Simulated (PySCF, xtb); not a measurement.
C2H8N2Si2, SMILES N[Si@@H]1C=N[C@H]1[SiH3]. One conformer was computed; it need not be the lowest.

Harmonic wavenumbers (cm⁻¹) from GFN2-xTB (xtb 6.7.1) at its own minimum, in rising order: 91, 101, 134, 149, 192, 225, 397, 466, 486, 515, 525, 561, 620, 664, 735, 772, 784, 795, 809, 816, 879, 917, 1017, 1051, 1155, 1197, 1510, 1611, 2233, 2239, 2274, 2284, 2920, 3014, 3474, 3512.

Task: What does PySCF with PBE-D3(BJ)/def2-SVP give at its own minimum? (An estimate is asked for; the answer gives what the named calculation found.)

Result: 90, 107, 128, 146, 188, 255, 338, 387, 479, 503, 593, 628, 671, 720, 758, 812, 851, 863, 877, 896, 908, 914, 943, 1003, 1134, 1215, 1482, 1552, 2141, 2155, 2165, 2169, 2994, 3041, 3514, 3616. Paired by order, the mean absolute difference is 48 cm⁻¹ and the zero-point energies are 58.8 and 58.9 kcal/mol.
